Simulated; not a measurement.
Species: Ga₂, charge 0, multiplicity 3. 
Coordinates optimised at B3LYP-D3(BJ)/def2-TZVP:
SMILES: [Ga][Ga]
```xyz
2

Ga     0.0000     0.0000    -1.3696
Ga     0.0000     0.0000     1.3696
```
Charge 0, spin multiplicity 3.

Basis-set convergence of Hartree-Fock and CCSD(T) correlation energies (hartree) with the program. Frozen core in correlated methods unless marked; unrestricted references for open shells; no spin-orbit coupling. The frozen core is the preceding noble-gas configuration, with the filled d and f shells of earlier blocks. Non-relativistic.

| basis | functions | E(HF) | E(corr, CCSD(T)) |
|---|---|---|---|
| def2-SVPD | 76 | -3845.97646 | -0.10654 |
| def2-TZVPPD | 108 | -3846.47504 | -0.11530 |
| def2-QZVPPD | 190 | -3846.55439 | -0.11879 |

Extrapolate the correlation energy of the two largest sets (X = 3 and 4) as X^-3.

E(corr) = (64·(-0.11879) - 27·(-0.11530))/37 = -0.1213 Eh, an estimate of the basis-set limit. The largest set recovers 97.9 % of it.
